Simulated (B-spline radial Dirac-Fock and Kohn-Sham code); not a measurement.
# Energy-loss ionisation edge M3 (3p3/2) of Bk

System: the Bk atom in the configuration [Rn] 5f9 7s2. Model: the first Born approximation with generalised oscillator strengths from a Dirac-Hartree-Slater potential (longitudinal and transverse terms; continuum final states only, so no white lines or fine structure). Program: a radial finite-basis atomic code. The edge is taken at 4976.0 eV (tabulated value).

Edge shape dσ/dE in barn per eV:

| E − edge (eV) | 60 kV, 20 mrad | 200 kV, 50 mrad | 300 kV, 20 mrad |
| --- | --- | --- | --- |
| 1 | 0.0339 | 0.203 | 0.117 |
| 3 | 0.0293 | 0.178 | 0.101 |
| 6 | 0.0269 | 0.165 | 0.0922 |
| 10 | 0.0261 | 0.163 | 0.0889 |
| 15 | 0.0262 | 0.165 | 0.0887 |
| 20 | 0.0263 | 0.167 | 0.0888 |
| 30 | 0.0261 | 0.167 | 0.0881 |
| 40 | 0.0257 | 0.165 | 0.0868 |
| 50 | 0.0254 | 0.163 | 0.0859 |
| 65 | 0.0251 | 0.162 | 0.0851 |
| 80 | 0.0248 | 0.161 | 0.0844 |
| 100 | 0.0244 | 0.159 | 0.0832 |
| 125 | 0.0238 | 0.156 | 0.0817 |
| 150 | 0.0233 | 0.153 | 0.0804 |
| 200 | 0.0223 | 0.148 | 0.0776 |
| 250 | 0.0213 | 0.144 | 0.0749 |
| 300 | 0.0204 | 0.139 | 0.0723 |

For the first setting the maximum lies 1 eV above the edge. The intensity 300 eV above the edge is 60 % of the maximum.

Values without a named source are computed, but for edge energies of neutral atoms, which are taken from tables.
